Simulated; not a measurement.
Reactions of CH8SeSi2, SMILES `C[SiH]([SiH3])[SeH]`.

Gas-phase electronic energies from the program, PBE0-D4/def2-TZVP geometries. CBS: MP2 limit from def2 TZ/QZ plus the TZ coupled-cluster correction, frozen cores. This one scheme is used for every species. Functionals use def2-TZVPP. B3LYP here is the variant with VWN-RPA as its local correlation; programs differ in this. Open shells (•) are unrestricted, without spin–orbit coupling. def2 core potentials past Kr. For Se, Sn outer-core shells are correlated without core-valence functions, which leaves a few kJ/mol of doubt a bond. Scalar relativity is left out up to krypton. Each species was taken in one conformer, which may not be the lowest. Close contacts that the SMILES don't draw, and that count in the energies: H···Al 1.96 Å in `C[SiH]([SiH3])[S][AlH2]`.

```csv
reaction,B3LYP-D4 (kJ/mol),CCSD/CBS(def2) (kJ/mol),MP2/CBS(def2) (kJ/mol),CCSD(T)/CBS(def2) (kJ/mol)
`C[SiH]([SiH3])[SeH]` + CH₃OH → `CO[SiH](C)[SiH3]` + H₂Se,-25,-21,-14,-19
`C[SiH]([SiH3])[SeH]` + H₂O → `O[SiH]([SiH3])[SeH]` + CH₄,-99,-92,-92,-91
`C[SiH]([SiH3])[SeH]` + `O[SiH2]F` → `[SiH3][SiH2][SeH]` + `C[SiH](O)F`,-9,-9,-5,-8
`C[SiH]([SiH3])[SeH]` → `[SiH3]C[Se][SiH3]`,60,59,53,58
`C[SiH]([SiH3])[SeH]` + `COC(C)=O` → `CC(=O)[SeH]` + `CO[SiH](C)[SiH3]`,23,31,29,30
`C[SiH]([SiH3])[SeH]` + `[AlH2][SH]` → `C[SiH]([SiH3])[S][AlH2]` + H₂Se,0,1,-5,-3
`C[SiH]([SiH3])[SeH]` + `C[O][SnH2][OH]` → `C[O][SnH2][SeH]` + `C[SiH](O)[SiH3]`,-84,-83,-80,-80
`C[SiH]([SiH3])[SeH]` + `O[SiH2]C=S` → `C[SiH]([SiH3])C=S` + `O[SiH2][SeH]`,2,4,3,4
`C[SiH]([SiH3])[SeH]` → `[SiH3]`• + `C[SiH][SeH]`•,308,324,333,330
`C[SiH]([SiH3])[SeH]` + `B[SiH](O)[SiH3]` → `O[SiH]([SiH3])[SeH]` + `B[SiH](C)[SiH3]`,-9,-8,-10,-9
```

Largest T1 diagnostic: 0.015, for `O[SiH2]C=S`.

Wall-clock times of runs on species here (3 to 15 atoms): PBE0-D4/def2-TZVPP single point (25 runs), 0.2 to 8 s each on 2 to 4 threads, plus one NVIDIA H100 GPU for one of the runs; PBE0-D4/def2-TZVP vibrational analysis (18 runs), 0.8 s to 7.6 min each on 2 to 4 threads. They ran on various AMD EPYC and Arm Neoverse processors (where recorded). Some hosts and some GPUs were shared, and the program was a development build.
